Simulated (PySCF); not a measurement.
C4H10O, charge -1, doublet, at the geometry of the source list (a state made from the parent by changing its charge; the spin is typed, not shown lowest) (in this run its highest filled SCF level lies above zero, so its values depend strongly on the basis, on diffuse functions most of all). Base run: R2SCAN/STO-3G in PySCF.

Geometry (Å):
```xyz
15

C     -2.1906    -0.0953     0.2180
C     -0.8585    -0.0434    -0.5196
C      0.3185     0.0187     0.4488
C      1.6560     0.0709    -0.2806
O      2.6901     0.1266     0.6812
H     -2.2369    -0.9732     0.8578
H     -3.0169    -0.1392    -0.4871
H     -2.3153     0.7876     0.8401
H     -0.8372     0.8335    -1.1707
H     -0.7588    -0.9278    -1.1531
H      0.2369     0.9032     1.0819
H      0.3152    -0.8568     1.0995
H      1.6900     0.9574    -0.9315
H      1.7692    -0.8219    -0.9137
H      3.5384     0.1598     0.2290
```
Charge -1, spin multiplicity 2.
Orbitals are unrestricted.
All else is at PySCF's defaults.
Base energy -230.18263 Eh.

Each row names what was changed in the base input (with any setting that the change needs).

```json
[
 {"change": "base", "ΔE vs base (mEh)": "0.000", "SCF cycles": "13", "<S^2>": "0.752", "outcome": "converged"},
 {"change": "diis = off (with mf.max_cycle = 100)", "ΔE vs base (mEh)": "-", "SCF cycles": "100", "<S^2>": "-", "outcome": "not converged"},
 {"change": "conv_tol = 1e-11", "ΔE vs base (mEh)": "0.000", "SCF cycles": "16", "<S^2>": "0.752", "outcome": "converged"},
 {"change": "level_shift = 0.5 (with mf.max_cycle = 100)", "ΔE vs base (mEh)": "-", "SCF cycles": "58", "<S^2>": "-", "outcome": "not converged"},
 {"change": "conv_tol = 1e-6", "ΔE vs base (mEh)": "0.000", "SCF cycles": "9", "<S^2>": "0.752", "outcome": "converged"},
 {"change": "init_guess = vsap", "ΔE vs base (mEh)": "0.000", "SCF cycles": "13", "<S^2>": "0.752", "outcome": "converged"},
 {"change": "level_shift = 1.0 (with mf.max_cycle = 100)", "ΔE vs base (mEh)": "-", "SCF cycles": "100", "<S^2>": "-", "outcome": "not converged"},
 {"change": "solver = newton; init_guess = 1e", "ΔE vs base (mEh)": "0.000", "SCF cycles": "-", "<S^2>": "0.752", "outcome": "converged"},
 {"change": "diis = off; damp = 0.3 (with mf.diis_start_cycle = 200; with mf.max_cycle = 150)", "ΔE vs base (mEh)": "-", "SCF cycles": "150", "<S^2>": "-", "outcome": "not converged"},
 {"change": "init_guess = atom", "ΔE vs base (mEh)": "0.000", "SCF cycles": "12", "<S^2>": "0.752", "outcome": "converged"},
 {"change": "diis_space = 2", "ΔE vs base (mEh)": "0.000", "SCF cycles": "32", "<S^2>": "0.752", "outcome": "converged"},
 {"change": "diis_space = 12", "ΔE vs base (mEh)": "0.000", "SCF cycles": "13", "<S^2>": "0.752", "outcome": "converged"},
 {"change": "level_shift = 0.3 (with mf.max_cycle = 100)", "ΔE vs base (mEh)": "0.000", "SCF cycles": "29", "<S^2>": "0.752", "outcome": "converged"}
]
```

Open shells are given as the SCF converged; they aren't shown to be the lowest states, and a large step between rows can be another state.
